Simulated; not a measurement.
The numbers below are computed, except where a source is named.
Problem. These are the eigenvalues of the occupied orbitals of an atom or ion with whole-number occupations (eV). Level of theory: scalar-relativistic Kohn-Sham, r2SCAN, spin-polarised, spherical densities, finite nucleus; meta-GGA in the generalised Kohn-Sham scheme; Fermi nuclear charge, rms radius of each element as measured or else 0.836 A^(1/3) + 0.57 fm (a radial shooting solver on a logarithmic mesh with Libxc functionals).

| orbital | eigenvalue |
|---|---|
| 1s up | -107225.0 |
| 1s down | -107224.4 |
| 2s up | -19919.28 |
| 2s down | -19919.15 |
| 2p up | -16750.71 |
| 2p down | -16750.38 |
| 3s up | -5062.596 |
| 3s down | -5062.415 |
| 3p up | -4171.752 |
| 3p down | -4171.511 |
| 3d up | -3355.467 |
| 3d down | -3355.195 |
| 4s up | -1346.936 |
| 4s down | -1346.460 |
| 4p up | -1054.284 |
| 4p down | -1053.839 |
| 4d up | -744.1197 |
| 4d down | -743.6146 |
| 4f up | -411.0402 |
| 4f down | -410.4646 |
| 5s up | -371.4025 |
| 5s down | -369.1581 |
| 5p up | -281.9864 |
| 5p down | -279.9534 |
| 5d up | -182.6437 |
| 5d down | -180.8297 |
| 6s up | -132.1754 |
| 6s down | -128.7123 |
| 6p up | -105.9136 |

Which element is it, and in what charge state? The configuration may be excited. Open shells, if any, are filled with parallel spins first.

Solution. Z = 89, actinium, charge +8: Ac8+ in [Kr] 4d10 4f14 5s2 5p5 5d10 6s2 6p2. The list shows which subshells hold electrons but not how many an open one holds; the 1s level, -3940.4 hartree, gives Z - s = 88.8 by -(Z - s)^2/2, which with screening and relativity narrows Z to a few neighbours, and the depths of the outer levels then fix element, charge and occupations together.

The calculation behind this took 0.36 s of wall time on one thread (processor not recorded).
